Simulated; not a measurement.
Reactions of `[CH3][AlH][O][SiH2]O`.

Program: an electronic-structure code. Geometries: PBE0-D4/def2-TZVP. ΔE: electronic, gas phase. CCSD(T)/CBS adds triple-zeta CCSD(T) − MP2 to the extrapolated MP2 energy (def2 sets, frozen cores). This one scheme is used for every species, atoms too. DFT in def2-TZVPP. No spin–orbit coupling; open shells (•) take unrestricted orbitals. Spin–orbit coupling would lower the free atoms: a little for Al, C, O, Si. Bonds to Ga, Ge are less sure, by a few kJ/mol each and by 10 to 20 or more in all where they break to atoms, as the def2 sets lack core-valence functions. Scalar relativity is left out up to krypton. Each species was taken in one conformer, which may not be the lowest. Close contacts that the SMILES don't draw, and that count in the energies: S···Al 2.56 Å in `[CH3][AlH][O]CS`.

| reaction | PBE0-D4 (kJ/mol) | B2PLYP (kJ/mol) | MP2/CBS(def2) (kJ/mol) |
| --- | --- | --- | --- |
| `[CH3][AlH][O][SiH2]O` + silanol → `[CH3][AlH][O][SiH3]` + `O[SiH2]O` | -2 | -2 | -2 |
| `[CH3][AlH][O][SiH2]O` + `S[SiH](Cl)Cl` → `O[SiH2]S[SiH](Cl)Cl` + `[CH3][AlH][OH]` | 42 | 62 | 47 |
| `[CH3][AlH][O][SiH2]O` → Al• + C• + 7 H• + 2 O• + Si• | 4339 | 4352 | 4489 |
| `[CH3][AlH][O][SiH2]O` + `CCCS` → `CC[SiH2]O` + `[CH3][AlH][O]CS` | 153 | 176 | 181 |
| `[CH3][AlH][O][SiH2]O` + `S=C[CH2][GeH3]` → `[CH3][AlH][CH2][GeH3]` + `O[SiH2]OC=S` | 163 | 176 | 184 |
| `[CH3][AlH][O][SiH2]O` + `NBOCF` → `[CH3][AlH][O]BN` + `O[SiH2]OCF` | 25 | 25 | 26 |
| `[CH3][AlH][O][SiH2]O` + `Cl[SiH2][NH][GeH3]` → `[CH3][AlH][NH][SiH2]Cl` + `O[SiH2][O][GeH3]` | 30 | 31 | 33 |
| `[CH3][AlH][O][SiH2]O` + `OCS` → `[CH3][AlH][O]CS` + `O[SiH2]O` | -10 | 4 | -3 |
| `[CH3][AlH][O][SiH2]O` + `[GaH3]` → `[CH3][AlH][O][SiH2][GaH2]` + H₂O | 91 | 111 | 108 |
| `[CH3][AlH][O][SiH2]O` + H₂ → `[CH3][AlH][O][SiH3]` + H₂O | 86 | 93 | 97 |

(1) Give the CCSD(T)/CBS values in the same order. (Estimate.)

Largest T1 diagnostic: 0.018, for Al•.

Answers

(1) Computed: -1, 53, 4419, 175, 179, 26, 32, -1, 102, 91 kJ/mol.

Wall-clock times of runs on species here (2 to 13 atoms): PBE0-D4/def2-TZVPP single point (24 runs), 0.05 to 7.5 s each on 2 to 4 threads, plus one NVIDIA H100 GPU for 2 of the runs; PBE0-D4/def2-TZVP vibrational analysis (17 runs), 0.15 s to 3.6 min each on 2 to 4 threads, plus one NVIDIA H100 GPU for one of the runs. They ran on various AMD EPYC, Arm Neoverse and Intel Xeon processors (where recorded). Some hosts and some GPUs were shared, so the times are rough. The program was a development build.
